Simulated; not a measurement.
A set of 12 reactions (ligand exchange), with CCSD(T)/CBS values in kJ/mol:

```csv
reaction,ΔE
`CCBC[SiH3]` + `[SiH3]S` → `CCBS[SiH3]` + `C[SiH3]`,-72.6
`CC[O][Zr]([F])([F])[O]CC` + `CCO` → `CC[O][Zr]([F])([O]CC)[O]CC` + H–F,34.7
`[CH3][Ge]([NH2])([NH2])[NH2]` + H–F → `[NH2][Ge]([NH2])([NH2])[F]` + CH₄,-94.0
`OC[SiH]1CO1` + H₂S → `S[SiH]1CO1` + CH₃OH,-81.1
`[OH][GaH][BH]BF` + `C[SeH]` → `C[Se]BF` + `[BH2][GaH][OH]`,-82.8
`F[SiH2]C1[SiH2][SiH2]1` + `N[SiH](O)O` → `O[SiH](O)N[SiH2]F` + `C1[SiH2][SiH2]1`,-83.4
`SC1N=[C]1[GaH2]` + `[OH][GeH3]` → `[GaH2][O][GeH3]` + `SC1C=N1`,-85.0
`F[SiH2]C1[SiH2][SiH2]1` + `F[SiH](F)S` → `F[SiH2]S[SiH](F)F` + `C1[SiH2][SiH2]1`,-72.4
`[CH3][Ga]([F])[TeH]` + HBr → `[CH3][Ga]([F])[Br]` + H₂Te,-14.5
`N/C=C(\F)[SiH3]` + `O=C[SiH](O)Cl` → `O=C[SiH](Cl)O[SiH3]` + `N/C=C\F`,-97.2
`NB(F)O[SiH3]` + `O[SiH2]N[SiH3]` → `[SiH3]N[SiH2]O[SiH3]` + `NB(O)F`,-10.9
`OCB[SiH2]F` + `OBS` → `F[SiH2]OBS` + `BCO`,-137.7
```

Calculated with an electronic-structure code (gas phase, PBE0-D4/def2-TZVP geometries, no zero-point term in ΔE). CBS: MP2 limit from def2 TZ/QZ plus the TZ coupled-cluster correction, frozen cores. This one scheme is used for every species. Double bonds are as drawn, so ΔE can hold a change between cis and trans. Functionals use def2-TZVPP. B3LYP here is the variant with VWN-RPA as its local correlation; programs differ in this. def2 core potentials past Kr. For Br, Ga, Ge, Se, Te, Zr outer-core shells are correlated without core-valence functions, which leaves a few kJ/mol of doubt a bond. Scalar relativity is left out up to krypton. One conformer a species, not always the lowest. Close contacts that the SMILES don't draw, and that count in the energies: H···Si 1.63 Å in `F[SiH2]C1[SiH2][SiH2]1`; Ga···S 2.84 Å in `SC1N=[C]1[GaH2]`; H···B 1.47 Å in `OCB[SiH2]F`; O···B 1.68 Å in `BCO`.

Question: Give the mean, mean absolute and largest difference (level minus CCSD(T)/CBS, kJ/mol) for: r2SCAN-D4, ωB97X-V, B2PLYP, PBE, r2SCAN, B3LYP, HF/def2-TZVPP, MP2/def2-TZVPP, SCS-MP2/def2-TZVPP, CCSD(T)/def2-TZVPP, HF/def2-QZVPP, SCS-MP2/def2-QZVPP, HF/CBS(def2), CCSD/CBS(def2). (Estimate.)

Answer: The calculation gave: 
```csv
level,mean,mean absolute,largest
r2SCAN-D4,0.2,6.8,-15.1
ωB97X-V,-1.4,6.8,-13.5
B2PLYP,-2.0,5.2,-14.9
PBE,7.7,9.9,34.4
r2SCAN,0.4,7.6,17.5
B3LYP,0.1,8.2,22.3
HF/def2-TZVPP,-11.3,16.6,-32.9
MP2/def2-TZVPP,-3.0,3.0,-10.5
SCS-MP2/def2-TZVPP,-4.3,4.6,-14.0
CCSD(T)/def2-TZVPP,-0.5,1.9,-5.0
HF/def2-QZVPP,-11.7,17.4,-34.4
SCS-MP2/def2-QZVPP,-4.3,4.8,-13.2
HF/CBS(def2),-11.8,17.5,-34.6
CCSD/CBS(def2),-1.1,2.6,-5.6
```

The largest T1 diagnostic in the set is 0.015, for `CC[O][Zr]([F])([F])[O]CC` (customary mark 0.02).

CCSD(T)/CBS is a level of theory with its own doubt, and the functionals carry their triple-zeta basis error, so these figures describe this set and don't rank the functionals.

Wall-clock times of runs on species here (2 to 26 atoms): PBE0-D4/def2-TZVPP single point (45 runs), 0.15 to 14 s each on 2 to 11 threads, plus one NVIDIA H100 GPU for 4 of the runs; r2SCAN-D4/def2-TZVPP single point (45 runs), 0.45 to 17 s each on 2 to 11 threads, plus one NVIDIA H100 GPU for 4 of the runs; CCSD(T)/def2-QZVPP single point (8 runs), 0.75 to 87 s each on 2 to 4 threads, plus one NVIDIA H100 GPU for one of the runs; MP2/def2-QZVPP single point (36 runs), 4.2 to 51 s each on 2 to 11 threads, plus one NVIDIA H100 GPU for 4 of the runs; CCSD(T)/def2-TZVPP single point (45 runs), 0.25 s to 23 min each on 2 to 11 threads, plus one NVIDIA H100 GPU for 5 of the runs; PBE0-D4/def2-TZVP vibrational analysis (40 runs), 1.2 s to 5.4 min each on 2 to 4 threads. They ran on various AMD EPYC, Arm Neoverse and Intel Xeon processors (where recorded). Some hosts and some GPUs were shared with other jobs. The program was a development build.
